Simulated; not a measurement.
The gradient vanishes at this geometry of [C4H5Si]+ (point group C2v).

```xyz
10

C     -0.3911    -1.1534    -0.0321
C      1.0012    -0.8913    -0.2297
Si     1.2062     0.9033    -0.1162
C     -0.5479     1.2308     0.1859
C     -1.2034    -0.0406     0.1859
H     -0.7921    -2.1608    -0.0507
H      1.7129    -1.6878    -0.4063
H      2.3775     1.7799    -0.2294
H     -1.0913     2.1534     0.3462
H     -2.2719    -0.1336     0.3465
```
Charge +1, spin multiplicity 3.

Q: Is this stationary point a minimum or a saddle point for r2SCAN/def2-TZVP, unrestricted? Give the evidence from the Hessian.

A: Minimum. Modes (cm⁻¹): 248, 360, 395, 512, 648, 656 (the lowest ones). At this level the state lies 14.9 kcal/mol above the end found at multiplicity 1. At this point <S²> = 2.01.
